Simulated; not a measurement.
Results of a calculation; reference values are marked as such.
Excited configurations of Ac2+: one electron is placed in a higher orbital outside [Rn]. The ground configuration is [Rn] 7s1. Code: a radial shooting solver on a logarithmic mesh with Libxc functionals. Model: Dirac Kohn-Sham, PBE, spin-unpolarised, spherical densities, finite nucleus; open shells fill j = l - 1/2 first; Fermi nuclear charge, rms radius 5.6697 fm. Excitation = E - E(ground); binding = E(ion) - E, where the ion is the core of charge +3; n* = 3/sqrt(2 binding) in atomic units, and the quantum defect is n - n*.

| outer orbital | excitation (eV) | binding (eV) | n* | eigenvalue (eV) |
|---|---|---|---|---|
| 5f5/2 | 2.178 | 15.312 | 2.828 | -9.957 |
| 6d3/2 | 0.134 | 17.356 | 2.656 | -13.579 |
| 6f5/2 | 10.014 | 7.476 | 4.047 | -6.000 |
| 7p1/2 | 3.563 | 13.927 | 2.965 | -11.554 |
| 7d3/2 | 8.796 | 8.694 | 3.753 | -7.272 |
| 7f5/2 | 12.501 | 4.989 | 4.954 | -4.151 |

The Delta-SCF ionisation energy is 17.490 eV (NIST Atomic Spectra Database: 17.44 eV, semi-empirical). Self-interaction in the functional shifts the binding energies and quantum defects, so they are the method's values and not measured ones. Spin polarisation and multiplet splitting are left out, so open shells lie too high by an amount that depends on their filling.

Beside tabulated values, note that spin-unpolarised runs miss the spin-polarisation part of the exchange energy of open shells.

Cost: 8 timed runs behind this needed 0.19 to 0.22 s of wall time each (median 0.21 s), on one thread (processor not recorded).
